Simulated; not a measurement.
The numbers below are computed, except where a source is named.
All-electron atom: Lr III in [Xe] 4f14 5d10 5f14 6s1 6p6 7s1 6f1 (not the ground configuration).

Level of theory: Dirac Kohn-Sham, PBE, spin-unpolarised, spherical densities, finite nucleus; open shells fill j = l - 1/2 first; Fermi nuclear charge, rms radius 5.95 fm (estimated from 0.836 A^(1/3) + 0.57 fm) (a radial shooting solver on a logarithmic mesh with Libxc functionals).

Energy parts (Ry):
part                        energy
total                  -75445.2386
kinetic                 99286.2946
electron-nucleus      -201007.8583
Hartree                 27463.1851
exchange-correlation    -1186.8600

Orbitals (lengths in bohr, moments of r in powers of bohr):
orbital  occ.  eigenvalue (Ry)       <r^4>  small-component weight
1s1/2       2        -11265.80   1.047e-07                1.67e-01
2s1/2       2        -2202.415  0.00001331                4.03e-02
2p1/2       2        -2136.457   7.271e-06                4.06e-02
2p3/2       4        -1634.446  0.00001720                3.25e-02
3s1/2       2        -576.5587   0.0004737                1.40e-02
3p1/2       2        -545.3642   0.0003909                1.41e-02
3p3/2       4        -426.3377   0.0007287                1.16e-02
3d3/2       4        -377.3538   0.0004474                1.15e-02
3d5/2       6        -355.0442   0.0005293                1.10e-02
4s1/2       2        -157.5089    0.009119                5.32e-03
4p1/2       2        -142.7593    0.008986                5.23e-03
4p3/2       4        -110.0240     0.01551                4.30e-03
4d3/2       4        -86.83135     0.01527                4.08e-03
4d5/2       6        -81.12714     0.01757                3.87e-03
4f5/2       6        -50.56657     0.01575                3.53e-03
4f7/2       8        -48.95450     0.01682                3.44e-03
5s1/2       2        -38.31444      0.1444                1.89e-03
5p1/2       2        -32.08556      0.1641                1.78e-03
5p3/2       4        -23.39749      0.2878                1.42e-03
5d3/2       4        -14.29677      0.4284                1.19e-03
5d5/2       6        -13.02452      0.5032                1.11e-03
6s1/2       1         -7.07419       3.282                4.72e-04
6p1/2       2         -5.13901       4.951                3.89e-04
6p3/2       4         -3.70042       10.16                2.71e-04
5f5/2       6         -2.89962       2.287                6.54e-04
5f7/2       8         -2.69861       2.620                6.22e-04
7s1/2       1         -1.64403       109.6                8.49e-05
6f5/2       1         -0.47088        1592                1.77e-05
6f7/2       0         -0.46812        1641                1.78e-05

The highest occupied level is 6f5/2 at -6.407 eV. Summed over all electrons, <r^2> = 84.56 bohr^2, which gives a Langevin (diamagnetic) susceptibility term of -67 x 10^-6 cm^3/mol.

The calculation behind this took 0.25 s on one thread (processor not recorded).
